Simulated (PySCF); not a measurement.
Input for PySCF:
```python
from pyscf import gto, scf, dft

mol = gto.Mole()
mol.atom = '''
    C    -1.13716140    0.13829915    0.00803847
    Si    0.58617086   -0.07128885   -0.00414358
    H    -1.81304633   -0.69659217    0.17657780
    H    -1.59552052    1.11113481   -0.15248302
    H     2.02514325   -0.24629361   -0.01431551
'''
mol.basis = 'pcseg-1'
mol.charge = 1
mol.verbose = 4
mol.build()

mf = dft.RKS(mol)
mf.xc = 'b3lyp'
mf.disp = 'd4'
mf.kernel()
mf.analyze()
```

Q: What HOMO-LUMO gap does PySCF with B3LYP-D4/pcseg-1 give?

A: 3.36 eV

Q: Estimate the number of basis functions that B3LYP-D4/pcseg-1 returns for this input.

A: 47

Q: What is the computed HOMO energy (B3LYP-D4/pcseg-1)?

A: -13.20 eV

Q: Give the total energy at the level B3LYP-D4/pcseg-1.

A: -328.9837 Eh

Q: Predict the nuclear repulsion energy from B3LYP-D4/pcseg-1.

A: 44.0716 Eh
